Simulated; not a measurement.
An input meant for Pd(PH3)2 (P₂PdH₆) (charge 0, singlet).

```yaml
crystal:
  periodic: [false, false, false]
  atoms:
    - {symbol: Pd, position_ang: [0.009308, 0.023160, 0.000140]}
    - {symbol: P, position_ang: [0.000804, -0.009895, 2.261682]}
    - {symbol: H, position_ang: [0.800456, -0.942659, 2.980820]}
    - {symbol: H, position_ang: [-1.200786, -0.260986, 2.982634]}
    - {symbol: H, position_ang: [0.390006, 1.130634, 3.019822]}
    - {symbol: P, position_ang: [0.002753, 0.018736, -2.261619]}
    - {symbol: H, position_ang: [1.175679, 0.338097, -3.002698]}
    - {symbol: H, position_ang: [-0.870039, 0.870454, -2.996255]}
    - {symbol: H, position_ang: [-0.308173, -1.167542, -2.984525]}
basis:
  gaussian: {orbitals: STO-3G, nuclear_model: gaussian}
hamiltonian: {xc: {name: CCSD(T)}, pseudopotentials: {relativity: scalar}}
scf: {omitted_lower_state_checks: [starts]}
output: {forces: true}
```

```sh
$ dft run in.yaml --threads 4 --pin off --events-out ev --progress --plain --max-ram 3916MiB
```

(1) Predict how the program answers.

Answers

(1) The program refused the input. The method's name isn't one that the program takes here.
```
Error: YAML parse error: error: line 15 column 19: hamiltonian.xc: no functional is named "CCSD(T)"; the names, which are not case-sensitive, are SVWN5, SPW92, PBE, PBE0, PBEsol, revPBE, revPBE0, RPBE, rPW86-PBE, HSE06, wPBEh, LC-wPBE, HISS, HF, BLYP, B3LYP, B3LYP5, BHLYP, CAM-B3LYP, r2SCAN, r2SCANh, r2SCAN0, r2SCAN50, B97, wB97, wB97X, wB97X-V, B97M-V, wB97M-V, B2PLYP, B2GP-PLYP, PBE0-DH, PBE-QIDH
13 | basis:
14 |   gaussian: {orbitals: STO-3G, nuclear_model: gaussian}
15 | hamiltonian: {xc: {name: CCSD(T)}, pseudopotentials: {relativity: scalar}}
16 | scf: {omitted_lower_state_checks: [starts]}
17 | output: {forces: true}
```

Run time: the run behind this (9 atoms in its input) lasted 0.05 s of wall time on 4 threads of Arm Neoverse V1. The host was shared, and the program was a development build.
